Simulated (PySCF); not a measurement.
Results of a calculation; reference values are marked as such.
## Si2GeH7O3

Si2GeH7O3 is a small molecule (built as: Ge site whose three back bonds go to OSiH3, OSiH3, OH), neutral, doublet. The structure, one conformer, was relaxed in the gas phase by PBE0-D3(BJ)/def2-SVP. No frequency run checks that it is a minimum.

SMILES: [OH][Ge]([O][SiH3])[O][SiH3]

```xyz
13

Ge    0.211   -0.481    1.506
O     1.511   -0.706    0.313
Si    1.595   -0.742   -1.353
O    -0.935    0.704    0.865
Si   -2.224    0.768   -0.187
O     0.948    0.327    2.901
H     3.007   -1.032   -1.728
H     0.706   -1.812   -1.903
H     1.179    0.569   -1.937
H    -2.426    2.191   -0.578
H    -3.464    0.243    0.459
H    -1.942   -0.050   -1.409
H     1.844    0.003    3.059
```
Atom numbers follow the order of the file, from 1.

EPR values by unrestricted B3LYP, IGLO-III on O Si, def2-TZVP-core on Ge, pcH-1 on H (-core: s and p functions uncontracted, three tight s functions added).

Task: Predict g and the largest hyperfine couplings. Where does the spin sit?

Result: g = 1.9962, 1.9979, 2.0025. The spin sits on Ge1 (68 %, bonded to 3 O) by Mulliken populations.
```
atom  isotope  isotropic (MHz)  dipolar, principal values (MHz)
 Ge1     73Ge           -487.1                -40.1, 19.7, 20.5
  O2      17O            -67.1                -34.7, 17.2, 17.4
  O6      17O            -45.6                -49.7, 24.6, 25.1
  O4      17O            -53.2                -41.5, 20.5, 21.0
 H13       1H             -8.4                -13.0, -3.5, 16.5
 H10       1H              9.7                  -1.3, -0.7, 2.0
```

Task: How do the isotropic couplings move with BHandHLYP?

Result: Ge1 -487.1 to -512.7 MHz, O2 -67.1 to -71.1 MHz, O6 -45.6 to -50.5 MHz, O4 -53.2 to -57.4 MHz.

Hyperfine couplings lack scalar relativity, which matters from Cu on.

Two timed runs behind this (inputs of 13 atoms) took 4.5 min of wall time each, on one thread of Arm Neoverse V1. The hosts were shared with other jobs, which can slow a run.
